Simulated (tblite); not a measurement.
Species: C₂H₆ClFSi.
SMILES with atom numbers: `[CH3:1][SiH2:2][C@@H:3]([F:4])[Cl:5]` (hydrogens: H6, H7, H8 on C1; H9, H10 on Si2; H11 on C3)

Cartesian coordinates in Å at the GFN2-xTB level; atoms count from 1:
```
atom  x, y, z in Å
C1    -1.4719   -0.4480    0.3355
Si2   -0.2051    0.6089   -0.5871
C3     1.5406    0.1103    0.0882
F4     1.6189    0.3289    1.4351
Cl5    1.8255   -1.6270   -0.2073
H6    -2.4867   -0.1748    0.0620
H7    -1.3394   -1.5043    0.1141
H8    -1.3719   -0.3229    1.4113
H9    -0.3398    2.0385   -0.2937
H10   -0.1495    0.3504   -2.0257
H11    2.3845    0.6424   -0.3582
```

Calculated harmonic vibrations of the isolated species, GFN2-xTB (tblite), most abundant isotopes, no scaling. The method is semi-empirical: single wavenumbers can be off by several per cent or more. Modes of hydrogen on silicon can be 10 to 20 % off. One conformer, not necessarily the lowest.

Harmonic wavenumbers (cm⁻¹): 48.8, 114.4, 120.7, 166.8, 297.7, 377.3, 457.1, 562.9, 592.3, 682.8, 737.5, 753.1, 786.1, 824.9, 840.6, 1025.4, 1149.3, 1262.2, 1362.4, 1460.1, 1465.1, 2252.3, 2277.8, 2930.2, 3027.8, 3030.7, 3045.9.

A = 3946, B = 2043, C = 1757 MHz; mass 111.991 u (most abundant isotopes); point group C1, symmetry number 1.

Task: Zero-point energy?

Result: Half the sum of the wavenumbers: 15826 cm⁻¹ = 189.32 kJ/mol.

Task: Entropy at 400 K, 1 bar (ideal gas, RRHO, classical rotation)?

Result: Translation 173.81, rotation 118.81, vibration 109.04: S = 401.7 J/(mol K).

Task: And Cp and H(400 K) − H(0)?

Result: Cp = 137.94 J/(mol K), of which vibrations give 104.68 (their classical limit is 27 R = 224.5); H(400 K) − H(0) = 35.57 kJ/mol without the zero-point energy, 22.27 from vibrations.

Task: How do the functions run with temperature in this model?

Result: 
```json
{"T (K)": "50", "S (J/(mol K))": "232.6", "Cp (J/(mol K))": "49.0", "H − H(0) (kJ/mol)": "1.97", "G − H(0) (kJ/mol)": "-9.66", "ln q(vib)": "0.36"}
{"T (K)": "100", "S (J/(mol K))": "271.5", "Cp (J/(mol K))": "63.8", "H − H(0) (kJ/mol)": "4.82", "G − H(0) (kJ/mol)": "-22.33", "ln q(vib)": "1.21"}
{"T (K)": "298.15", "S (J/(mol K))": "364.4", "Cp (J/(mol K))": "115.7", "H − H(0) (kJ/mol)": "22.61", "G − H(0) (kJ/mol)": "-86.04", "ln q(vib)": "4.69"}
{"T (K)": "373.15", "S (J/(mol K))": "392.3", "Cp (J/(mol K))": "132.6", "H − H(0) (kJ/mol)": "31.94", "G − H(0) (kJ/mol)": "-114.43", "ln q(vib)": "5.97"}
{"T (K)": "500", "S (J/(mol K))": "434.4", "Cp (J/(mol K))": "155.2", "H − H(0) (kJ/mol)": "50.26", "G − H(0) (kJ/mol)": "-166.92", "ln q(vib)": "8.07"}
{"T (K)": "750", "S (J/(mol K))": "503.5", "Cp (J/(mol K))": "185.3", "H − H(0) (kJ/mol)": "93.12", "G − H(0) (kJ/mol)": "-284.47", "ln q(vib)": "11.91"}
{"T (K)": "1000", "S (J/(mol K))": "559.7", "Cp (J/(mol K))": "205.0", "H − H(0) (kJ/mol)": "142.07", "G − H(0) (kJ/mol)": "-417.58", "ln q(vib)": "15.36"}
```

q(vib) and H(0) count from the zero-point level.

Task: Blend soft modes into free rotors: weight 1/[1 + (100 cm⁻¹/ν̃)⁴] for the oscillator and the rest for a rotor with moment μB/(μ + B), μ = h/(8π²ν), B = 10⁻⁴⁴ kg m². What vibrational entropy results?

Result: 100.49 J/(mol K) in place of 109.04, which changes −T·S at 400 K by +3.42 kJ/mol.

Hindered rotation and anharmonicity are outside this model. Other conformers, if any are populated, would add a mixing term that is left out. The structure is chiral; the term R ln 2 for an equal mix with its mirror image is left out.

Hardware: one thread, Arm Neoverse V1 (aarch64) (shared host). Cost: 0.26 s. The figure is for the frequency step alone.
